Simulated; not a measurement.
`C[SiH2][Al]([CH3])[Cl]` + `C[SiH2]O` → `C[SiH2]C[SiH2]O` + `[CH3][AlH][Cl]`  (formal exchange of groups at the Si–Al bond)

Gas-phase electronic energies from the program, PBE0-D4/def2-TZVP geometries. CBS: MP2 limit from def2 TZ/QZ plus the TZ coupled-cluster correction, frozen cores. This one scheme is used for every species. One conformer a species, not always the lowest.

```tsv
level	ΔE (kJ/mol)
CCSD/def2-TZVPP	-3.4
HF/CBS(def2)	-6.6
```

What does CCSD(T)/CBS give? (Best estimate.)

The calculation gave: -3.8 kJ/mol. The listed levels differ from it by 0.4, -2.8 kJ/mol.

Largest T1 diagnostic among the species: 0.011.

From PBE to PBE0 (25 % exact exchange), in def2-TZVPP and without D4, ΔE moves by −5.0 kJ/mol. The D4 term adds −5.3 kJ/mol with B3LYP and −2.7 kJ/mol with PBE0; it sums over pairs of atoms, weighted by their polarisabilities, and B3LYP, whose exchange is more repulsive, gets the larger term.

B3LYP here is the variant with VWN-RPA as its local correlation; programs differ in this.

CCSD(T)/CBS has its own doubt, a few kJ/mol and more with outer-core shells, so smaller differences from it don't rank the levels.

Wall times of runs on species here: PBE0-D4/def2-TZVP vibrational analysis (2 runs), 58 s to 2.1 min each. They ran on 2 threads (processor not recorded). Development build of the program.
